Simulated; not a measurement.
All-electron atom: Tb III in [Xe] 4f9.

Method: scalar-relativistic Kohn-Sham, PBE, spin-polarised, spherical densities, finite nucleus; open shells are filled with parallel spins first (spin-orbit coupling, left out, can overturn this in heavy ions); Fermi nuclear charge, rms radius 5.06 fm; computed with a radial shooting solver on a logarithmic mesh with Libxc functionals.

Energy parts (hartree):
| part | energy |
|---|---|
| total | -11707.5339 |
| kinetic | 12598.7675 |
| electron-nucleus | -28578.7505 |
| Hartree | 4528.2169 |
| exchange-correlation | -255.7679 |

Orbitals (lengths in bohr, moments of r in powers of bohr):
| orbital | occ. | eigenvalue (hartree) | <1/r> | <r^4> | <r> | <r^2> |
|---|---|---|---|---|---|---|
| 1s up | 1 | -1906.012 | 73.09 | 1.063e-06 | 0.02151 | 0.0006317 |
| 1s down | 1 | -1906.012 | 73.09 | 1.063e-06 | 0.02151 | 0.0006317 |
| 2s up | 1 | -316.3742 | 16.97 | 0.0001681 | 0.09150 | 0.009889 |
| 2s down | 1 | -316.3729 | 16.97 | 0.0001681 | 0.09150 | 0.009889 |
| 2p up | 3 | -281.2057 | 15.81 | 0.0001261 | 0.08089 | 0.007987 |
| 2p down | 3 | -281.2047 | 15.81 | 0.0001261 | 0.08088 | 0.007987 |
| 3s up | 1 | -70.57831 | 6.235 | 0.006472 | 0.2394 | 0.06550 |
| 3s down | 1 | -70.51042 | 6.240 | 0.006455 | 0.2393 | 0.06542 |
| 3p up | 3 | -59.72957 | 5.853 | 0.006797 | 0.2382 | 0.06574 |
| 3p down | 3 | -59.66195 | 5.858 | 0.006776 | 0.2380 | 0.06564 |
| 3d up | 5 | -45.58160 | 5.553 | 0.005404 | 0.2166 | 0.05512 |
| 3d down | 5 | -45.52991 | 5.557 | 0.005379 | 0.2164 | 0.05501 |
| 4s up | 1 | -14.43791 | 2.627 | 0.1595 | 0.5416 | 0.3311 |
| 4s down | 1 | -14.28265 | 2.626 | 0.1595 | 0.5416 | 0.3311 |
| 4p up | 3 | -10.86643 | 2.411 | 0.2100 | 0.5738 | 0.3745 |
| 4p down | 3 | -10.71242 | 2.410 | 0.2104 | 0.5739 | 0.3746 |
| 4d up | 5 | -5.96307 | 2.124 | 0.3334 | 0.6238 | 0.4517 |
| 4d down | 5 | -5.81061 | 2.121 | 0.3365 | 0.6245 | 0.4530 |
| 4f up | 7 | -0.67002 | 1.526 | 3.275 | 0.8772 | 1.033 |
| 4f down | 2 | -0.53788 | 1.481 | 5.015 | 0.9288 | 1.200 |
| 5s up | 1 | -2.28987 | 1.004 | 5.703 | 1.319 | 1.958 |
| 5s down | 1 | -2.20942 | 0.9892 | 6.013 | 1.335 | 2.007 |
| 5p up | 3 | -1.44629 | 0.8410 | 11.59 | 1.550 | 2.729 |
| 5p down | 3 | -1.38766 | 0.8244 | 12.48 | 1.577 | 2.825 |

The highest occupied level is 4f down at -14.636 eV. Summed over all electrons, <r^2> = 38.83 bohr^2, which gives a Langevin (diamagnetic) susceptibility term of -30.8 x 10^-6 cm^3/mol. For comparison, the ionisation energy in NIST's Atomic Spectra Database is 21.82 eV (semi-empirical). In exact Kohn-Sham theory the highest level is minus the ionisation energy, but local and semilocal functionals leave it too shallow, through self-interaction and a potential that decays too fast; potentials with the right tail come closer. Spin moment in Bohr magnetons: 5. The density falls to 0.001 e/bohr^3 at r = 3.43 bohr. The electron density at the nucleus is 7.202e+05 e/bohr^3 (large components only).

Run time: the calculation behind this took 0.32 s of wall time on one thread (processor not recorded).
